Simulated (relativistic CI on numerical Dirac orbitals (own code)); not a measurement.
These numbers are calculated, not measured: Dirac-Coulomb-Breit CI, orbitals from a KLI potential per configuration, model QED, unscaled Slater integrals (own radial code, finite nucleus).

CI space (outside the closed core [Kr] 4d10): 4f14 5s2 5p3, 4f14 5s 5p4, 4f14 5s2 5p2 5d, 4f14 5s 5p3 5d, 4f14 5s2 5p2 5f, 4f13 5s2 5p4, 4f14 5s 5p3 5f, 4f14 5s2 5p2 5g, 4f14 5p4 5d, 4f14 5s2 5p2 6s, 4f14 5s 5p2 5d2, 4f14 5s 5p3 5g, 4f14 5s2 5p 5d 5f, 4f14 5s2 5p2 6p, 4f13 5s2 5p3 5d, 4f14 5p4 6s, 4f14 5s 5p3 6s, 4f14 5s 5p2 5d 6s, 4f14 5s2 5p2 6d, 4f14 5s2 5p 5f 6s, 4f14 5p5, 4f13 5p6, 4f14 5s2 5p 5d2, 4f14 5s2 5d3, 4f14 5s 5p 5d3, 4f14 5s2 5d2 5f, 4f14 5s 5p 5d2 5f, 4f14 5p3 5d2, 4f14 5p2 5d3, 4f14 5p2 5d2 5f, 4f13 5p4 5d2, 4f14 5s2 5p 5f2, 4f14 5s2 5d 5f2, 4f14 5s 5p 5d 5f2, 4f14 5s2 5f3, 4f14 5s 5p 5f3, 4f14 5s2 5p 5d 6s, 4f14 5s2 5d2 6s, 4f14 5s 5p 5d2 6s, 4f14 5s2 5d 5f 6s, 4f14 5s 5p 5d 5f 6s, 4f14 5p4 5f, 4f13 5p5 5f, 4f14 5s 5p2 5d 5f, 4f14 5p2 5d 5f2, 4f14 5s2 5p 6s2, 4f14 5s2 5d 6s2, 4f14 5s 5p 5d 6s2, 4f14 5s2 5f 6s2, 4f14 5s 5p 5f 6s2. Double excitations out of closed p, d and f shells are left out; levels of such configurations are missing from the list, as are those of other unlisted configurations, and high levels can miss mixing partners. These lack a partner that the ground configuration has and come out too high: 4f13 5s2 5p3 5d, 4f14 5s2 5p2 5g, 4f14 5s 5p3 5g, 4f14 5s2 5p2 6p, 4f14 5s2 5p2 6d.

At this charge energies of transitions that change n are usually good to better than 1 %, and those within a shell (Δn = 0) to a few per cent.

Outline of the computed level scheme of Pa XXVII. Lowest level of each configuration: 4f14 5s2 5p3 2P°_3/2 at 0.000 eV; 4f14 5s2 5p2 5d 2D_3/2 at 100.084 eV; 4f14 5s 5p4 4P_5/2 at 124.951 eV; 4f14 5s 5p3 5d 4D°_5/2 at 221.605 eV; 4f13 5s2 5p4 2F°_7/2 at 235.696 eV.

Some strong electric-dipole decays among the lowest 45 levels: 4f14 5s2 5p2 5d 2P_1/2 → 4f14 5s2 5p3 2P°_3/2 (1.3e+12 s⁻¹); 4f14 5s2 5p2 5d 2D_5/2 → 4f14 5s2 5p3 2P°_3/2 (1.2e+12 s⁻¹); 4f14 5s2 5p2 5d 4P_1/2 → 4f14 5s2 5p3 4S°_3/2 (1.1e+12 s⁻¹); 4f14 5s2 5p2 5d 2F_7/2 → 4f14 5s2 5p3 2D°_5/2 (9.5e+11 s⁻¹); 4f14 5s2 5p2 5d 2D_3/2 → 4f14 5s2 5p3 4S°_3/2 (8.7e+11 s⁻¹); 4f14 5s2 5p2 5d 4P_3/2 → 4f14 5s2 5p3 2P°_3/2 (7.8e+11 s⁻¹); 4f14 5s2 5p2 5d 2D_3/2 → 4f14 5s2 5p3 2P°_3/2 (7.5e+11 s⁻¹); 4f14 5s2 5p2 5d 2D_5/2 → 4f14 5s2 5p3 2D°_5/2 (6.2e+11 s⁻¹).

LS names give the leading component of a level, which can be under half, so a name can repeat, a term be missing and a line seem to break the LS rules.

The run behind this took 14 s of wall time on one thread of Arm Neoverse V2. The host was shared with other jobs.
